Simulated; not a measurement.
Input file for C3H7BOZn (`OB1C[CH2][Zn][CH2]1`):

```yaml
crystal:
  periodic: [false, false, false]
  atoms:
    - {symbol: O, position_ang: [1.724788, 1.050904, -0.672459]}
    - {symbol: B, position_ang: [0.636266, 0.603676, 0.026270]}
    - {symbol: C, position_ang: [0.440821, -0.994948, 0.072440]}
    - {symbol: C, position_ang: [-0.917969, -1.523826, -0.485314]}
    - {symbol: Zn, position_ang: [-1.777450, 0.207935, -0.094591]}
    - {symbol: C, position_ang: [-0.464119, 1.539803, 0.611773]}
    - {symbol: H, position_ang: [1.800078, 2.008244, -0.649442]}
    - {symbol: H, position_ang: [1.284811, -1.474044, -0.436988]}
    - {symbol: H, position_ang: [0.506199, -1.285084, 1.130527]}
    - {symbol: H, position_ang: [-0.865287, -1.713702, -1.558777]}
    - {symbol: H, position_ang: [-1.274530, -2.424664, 0.009809]}
    - {symbol: H, position_ang: [-0.632381, 1.407880, 1.687576]}
    - {symbol: H, position_ang: [-0.461227, 2.597827, 0.359176]}
basis:
  gaussian: {orbitals: def2-TZVPP}
correlation: {method: ccsd_t, frozen_orbitals: {B: 1, C: 1, H: 0, O: 1, Zn: 9}}
output: {orbitals: {seedname: orbitals}}
```

```sh
$ dft run in.yaml --threads 2 --pin off --events-out ev --progress --plain --max-ram 32768MiB --backend cuda --devices 0, --max-vram 18GiB
```

Log, shortened:

```
Functional definition: HF
  name "HF"
  cite "Fock, Z. Phys. 61, 126 (1930) doi:10.1007/BF01340294"
  parent pbe
  exchange = exact_x
  correlation = 0
1954 factors; integrals over basis functions are off by at most 1.1e-3 eV
mean field evaluation 1: about -54283.2208 eV, gradient 5.2e1 eV
mean field evaluation 2: about -54283.5939 eV, gradient 5.2e1 eV
mean field evaluation 4: about -54289.7430 eV, gradient 6.9e0 eV
mean field evaluation 8: about -54289.8429 eV, gradient 7.4e-1 eV
mean field -54289.84424627 eV, -1995.1149770724 hartree, gradient 1.5e-6 eV, S^2 0.000000; 0 other end points of the search recorded, 0 dependent functions left out
14 core orbitals not correlated: weight in the atoms' cores, before any rotation towards them, 1.000 or more for the frozen orbitals, at most 0.000 for the correlated occupied ones
reference -54289.84424627 eV, -1995.1149770724 hartree; 20, 20 occupied and 283, 283 virtual orbitals, 1954 factors
second order -37.34555158 eV of doubles, -0.00000000 eV of singles
cycle   1  -35.76560070 eV  change     1.6e0 eV  update   1.5e-1
cycle   2  -36.73082048 eV  change   -9.7e-1 eV  update   5.5e-2
cycle   3  -36.95106003 eV  change   -2.2e-1 eV  update   2.5e-2
cycle   4  -36.93126881 eV  change    2.0e-2 eV  update   9.0e-3
cycle   5  -36.91566504 eV  change    1.6e-2 eV  update   3.8e-3
cycle   6  -36.91889846 eV  change   -3.2e-3 eV  update   1.6e-3
cycle   7  -36.91876025 eV  change    1.4e-4 eV  update   5.7e-4
cycle   8  -36.91809344 eV  change    6.7e-4 eV  update   2.4e-4
cycle   9  -36.91826281 eV  change   -1.7e-4 eV  update   1.2e-4
cycle  10  -36.91839316 eV  change   -1.3e-4 eV  update   5.8e-5
cycle  11  -36.91825551 eV  change    1.4e-4 eV  update   2.9e-5
cycle  12  -36.91829338 eV  change   -3.8e-5 eV  update   1.3e-5
perturbative correction -1.48001006 eV, -0.0543893667 hartree
Total energy: -54328.24254972 eV, -1996.5260886967 hartree
```

Hardware: 2 threads of an AMD EPYC 7R13 on a shared host and a share of an NVIDIA H100 80 GB. Wall time 17 s, peak host memory 1.4 GiB.

Correlation energy per correlated electron: -0.960 eV. T1 diagnostic: 0.0150.
